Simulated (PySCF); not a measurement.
Isomers of C5H10F2OSi.

All values: PBE0/def2-SVPD (PySCF) at PBE0-D3(BJ)/def2-SVP geometries, gas phase, one conformer each. Core orbitals are frozen in the response; Δα² is half the sum of the squared differences of the principal polarisabilities.

**Question.** Rank by HOMO energy, lowest first.
A. `[F:1][CH:2]([F:3])[C@H:4]1[CH2:5][SiH2:6][CH2:7][CH2:8][O:9]1` with F1–C2–C4–C5 65°, C2–C4–C5–Si6 174°, C4–C5–Si6–C7 -40°, C5–Si6–C7–C8 40°, Si6–C7–C8–O9 -55°
B. `[CH3:1][C@@H:2]1[CH2:3][SiH2:4][C@H:5]([F:6])[C@@H:7]([F:8])[O:9]1` with C1–C2–C3–Si4 -177°, C2–C3–Si4–C5 45°, C3–Si4–C5–F6 76°, Si4–C5–C7–F8 -72°
C. `[F:1][CH:2]([F:3])[O:4][C@H:5]1[CH2:6][CH2:7][SiH2:8][CH2:9]1` with F1–C2–O4–C5 -89°, C2–O4–C5–C6 69°, O4–C5–C6–C7 63°, C5–C6–C7–Si8 33°, C6–C7–Si8–C9 -7°, C7–Si8–C9–C5 -20°
D. `[F:1][CH:2]([F:3])[C@@H:4]1[CH2:5][O:6][CH2:7][CH2:8][SiH2:9]1` with F1–C2–C4–C5 65°, C2–C4–C5–O6 174°, C4–C5–O6–C7 74°, C5–O6–C7–C8 -72°, O6–C7–C8–Si9 56°

**Answer.** C (-8.43 eV), B (-8.08 eV), A (-7.89 eV), D (-7.69 eV).

**Question.** Rank by polarisability anisotropy Δα, lowest first.
A. `[F:1][CH:2]([F:3])[O:4][C@H:5]1[CH2:6][CH2:7][SiH2:8][CH2:9]1` with F1–C2–O4–C5 -89°, C2–O4–C5–C6 69°, O4–C5–C6–C7 63°, C5–C6–C7–Si8 33°, C6–C7–Si8–C9 -7°, C7–Si8–C9–C5 -20°
B. `[CH2:1]=[CH:2][CH2:3][C@@H:4]([O:5][SiH3:6])[CH:7]([F:8])[F:9]` with C1–C2–C3–C4 -121°, C2–C3–C4–O5 -57°, C3–C4–O5–Si6 -161°, C3–C4–C7–F8 61°
C. `[F:1][CH:2]([F:3])[C@H:4]1[CH2:5][SiH2:6][CH2:7][CH2:8][O:9]1` with F1–C2–C4–C5 65°, C2–C4–C5–Si6 174°, C4–C5–Si6–C7 -40°, C5–Si6–C7–C8 40°, Si6–C7–C8–O9 -55°
D. `[CH3:1][O:2][C:3]1([CH:4]([F:5])[F:6])[CH2:7][SiH2:8][CH2:9]1` with C1–O2–C3–C4 73°, O2–C3–C4–F5 -72°, O2–C3–C7–Si8 -134°, C3–C7–Si8–C9 13°, C7–Si8–C9–C3 -13°, O2–C3–C9–Si8 139°

**Answer.** A (2.32 Å³), C (2.65 Å³), D (3.65 Å³), B (4.43 Å³).

All values together:

| SMILES | μ (D) | HOMO (eV) | LUMO (eV) | α (Å³) | Δα (Å³) | ΔSCF removal energy (eV) |
| --- | --- | --- | --- | --- | --- | --- |
| FC(F)[C@H]1C[SiH2]CCO1 | 2.47 | -7.89 | 0.49 | 13.31 | 2.65 | 9.79 |
| FC(F)O[C@H]1CC[SiH2]C1 | 3.08 | -8.43 | 0.39 | 13.32 | 2.32 | – |
| COC1(C(F)F)C[SiH2]C1 | 1.16 | -7.60 | 0.23 | 13.39 | 3.65 | 9.42 |
| C=CC[C@@H](O[SiH3])C(F)F | 1.22 | -7.69 | -0.16 | 13.83 | 4.43 | 9.55 |
| FC(F)[C@@H]1COCC[SiH2]1 | 2.44 | -7.69 | 0.41 | 13.22 | 2.70 | 9.61 |
| C[C@@H]1C[SiH2][C@H](F)[C@@H](F)O1 | 1.57 | -8.08 | 0.41 | 13.28 | 2.58 | 9.92 |

Conformers: `[F:1][CH:2]([F:3])[C@H:4]1[CH2:5][SiH2:6][CH2:7][CH2:8][O:9]1` with F1–C2–C4–C5 65°, C2–C4–C5–Si6 174°, C4–C5–Si6–C7 -40°, C5–Si6–C7–C8 40°, Si6–C7–C8–O9 -55°; `[F:1][CH:2]([F:3])[O:4][C@H:5]1[CH2:6][CH2:7][SiH2:8][CH2:9]1` with F1–C2–O4–C5 -89°, C2–O4–C5–C6 69°, O4–C5–C6–C7 63°, C5–C6–C7–Si8 33°, C6–C7–Si8–C9 -7°, C7–Si8–C9–C5 -20°; `[CH3:1][O:2][C:3]1([CH:4]([F:5])[F:6])[CH2:7][SiH2:8][CH2:9]1` with C1–O2–C3–C4 73°, O2–C3–C4–F5 -72°, O2–C3–C7–Si8 -134°, C3–C7–Si8–C9 13°, C7–Si8–C9–C3 -13°, O2–C3–C9–Si8 139°; `[CH2:1]=[CH:2][CH2:3][C@@H:4]([O:5][SiH3:6])[CH:7]([F:8])[F:9]` with C1–C2–C3–C4 -121°, C2–C3–C4–O5 -57°, C3–C4–O5–Si6 -161°, C3–C4–C7–F8 61°; `[F:1][CH:2]([F:3])[C@@H:4]1[CH2:5][O:6][CH2:7][CH2:8][SiH2:9]1` with F1–C2–C4–C5 65°, C2–C4–C5–O6 174°, C4–C5–O6–C7 74°, C5–O6–C7–C8 -72°, O6–C7–C8–Si9 56°; `[CH3:1][C@@H:2]1[CH2:3][SiH2:4][C@H:5]([F:6])[C@@H:7]([F:8])[O:9]1` with C1–C2–C3–Si4 -177°, C2–C3–Si4–C5 45°, C3–Si4–C5–F6 76°, Si4–C5–C7–F8 -72°.

A dash marks a removal energy that wasn't run or isn't settled.

Timing: 6 timed runs behind this (TDDFT PBE0/def2-SVPD; inputs of 19 atoms) took 5.4 to 20 min of wall time each (median 15 min), on one thread of various Arm Neoverse and Intel Xeon processors. The hosts were shared with other jobs.
